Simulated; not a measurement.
Results of a calculation; reference values are marked as such.
Yb+, configuration [Kr] 4d10 4f14 5s1.75 5p6 6s1.25 (fractional occupations, a model configuration).

Code: a radial shooting solver on a logarithmic mesh with Libxc functionals. Model: Dirac Kohn-Sham, LDA (Slater exchange, Perdew-Wang correlation), spin-unpolarised, spherical densities, finite nucleus; Fermi nuclear charge, rms radius 5.3108 fm.

Energy parts (hartree):
part                       energy
total                 -14064.9011
kinetic                15616.4220
electron-nucleus      -34910.7918
Hartree                 5515.1233
exchange-correlation    -285.6545

Orbitals (lengths in bohr, moments of r in powers of bohr; <r^-3> diverges for s and p1/2; r(max) is where P^2 peaks):
\begin{tabular}{lrrrr}
orbital & occ. & eigenvalue (hartree) & <r^-3> & r(max) \\ \hline
1s1/2 & 2 & -2245.567 & - & 0.01238 \\
2s1/2 & 2 & -380.5468 & - & 0.07082 \\
2p1/2 & 2 & -363.1757 & - & 0.05297 \\
2p3/2 & 4 & -324.7420 & 13460 & 0.05940 \\
3s1/2 & 2 & -85.98500 & - & 0.1999 \\
3p1/2 & 2 & -78.28774 & - & 0.1875 \\
3p3/2 & 4 & -70.13259 & 2972 & 0.2009 \\
3d3/2 & 4 & -56.96125 & 509.2 & 0.1580 \\
3d5/2 & 6 & -55.17765 & 441.2 & 0.1617 \\
4s1/2 & 2 & -17.13855 & - & 0.4557 \\
4p1/2 & 2 & -14.02257 & - & 0.4568 \\
4p3/2 & 4 & -12.16943 & 674.6 & 0.4855 \\
4d3/2 & 4 & -7.03000 & 99.40 & 0.4859 \\
4d5/2 & 6 & -6.69270 & 84.41 & 0.4952 \\
4f5/2 & 6 & -0.45290 & 12.76 & 0.4797 \\
4f7/2 & 8 & -0.40417 & 12.09 & 0.4854 \\
5s1/2 & 1.75 & -2.32837 & - & 1.070 \\
5p1/2 & 2 & -1.47968 & - & 1.166 \\
5p3/2 & 4 & -1.25025 & 81.34 & 1.258 \\
6s1/2 & 1.25 & -0.36659 & - & 2.998 \\
\end{tabular}

The highest occupied level is 6s1/2 at -9.975 eV. The density falls to 0.001 e/bohr^3 at r = 4.44 bohr.

The calculation behind this took 0.25 s of wall time on one thread (processor not recorded).
